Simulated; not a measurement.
# Energy profile

The step: CH₃AlF₂ ([CH3][Al]([F])[F]) + H₂O → AlHOF₂ ([OH][Al]([F])[F]) + CH₄; bonds formed: C2–H5; dative contacts that become bonds: Al1–O6; bonds broken: Al1–C2, H5–O6 (atoms numbered as in the saddle structure below).

| atom | x (Å) | y (Å) | z (Å) |
| --- | --- | --- | --- |
| Al1 | -0.0508 | -1.0015 | 0.2956 |
| C2 | 0.8018 | 0.7788 | -0.3676 |
| F3 | 0.3434 | -2.2624 | -0.6837 |
| F4 | 0.1002 | -1.2082 | 1.9264 |
| H5 | -0.6505 | 0.5829 | -0.2616 |
| O6 | -1.6101 | -0.1471 | -0.1111 |
| H7 | 1.5263 | 0.8650 | 0.4502 |
| H8 | 1.3152 | 0.4763 | -1.2831 |
| H9 | 0.4631 | 1.8080 | -0.5362 |
| H10 | -2.2384 | 0.1080 | 0.5710 |

Electronic energies by CCSD(T) at an estimated basis limit (MP2 extrapolated from triple and quadruple zeta, plus CCSD(T) − MP2 in triple zeta), on PBE0-D4/def2-TZVP structures; CH5AlF2O, singlet; no counterpoise correction. Basis: def2-TZVPP and def2-QZVPP; cores frozen in the correlated methods. Extrapolation: Hartree–Fock as exp(−7.88 √X), correlation as X^−2.97.

**Question.** Give the profile in kJ/mol, counted from the separated reactants. (Judge from chemistry; the value comes from the calculation.)

**Answer.** By the calculation:
```csv
point,kJ/mol
"separated: CH3AlF2 (linked as [CH3][Al]([F])[F]; Al1, C2, F3, F4, H7, H8, H9; singlet) + H2O (H5, O6, H10; singlet)",0.0
start structure,-100.2
saddle,-4.6
end structure,-143.5
"separated: AlHOF2 (linked as [OH][Al]([F])[F]; Al1, F3, F4, O6, H10; singlet) + CH4 (C2, H5, H7, H8, H9; singlet)",-125.6
```

T1 diagnostic: at most 0.013.

The step is the kind of ligand exchange by which a precursor binds to a hydroxyl group, or is hydrolysed, in atomic layer deposition of oxides.

For scale, one of the runs: CCSD(T)/def2-TZVPP, 236 basis functions, launched by `dft run in.yaml --threads 4 --pin off --events-out ev --progress --plain --max-ram 9574MiB`. Hardware: 4 CPU threads of an Intel Xeon, shared host. Wall time 3.1 min; peak host memory 4.6 GiB.
